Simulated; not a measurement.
Cu(NH3)(OMe) (CH₆CuNO). The state is a singlet with charge 0. Geometry relaxed at PBE-D4/def2-SVP.

```xyz
10

Cu   -0.166   -0.238    0.554
N    -0.529    0.532    2.280
H    -1.430    1.034    2.308
H     0.194    1.211    2.564
H    -0.568   -0.182    3.024
O     0.146   -1.105   -0.976
C     0.501   -0.454   -2.146
H    -0.274    0.255   -2.553
H     0.674   -1.202   -2.965
H     1.453    0.147   -2.090
```

Problem. Estimate the harmonic wavenumbers at RKS PBE-D4/def2-SVP (unscaled). Is this a minimum?

Solution. 21i, 105, 106, 164, 236, 431, 577, 592, 598, 1125, 1127, 1159, 1165, 1405, 1419, 1432, 1569, 1573, 2789, 2812, 2869, 3345, 3444, 3449 cm⁻¹. Yes, no mode is imaginary beyond noise. Zero-point energy 200.3 kJ/mol. Run time 57 s (2 threads of AMD EPYC 7R13 on a shared host).
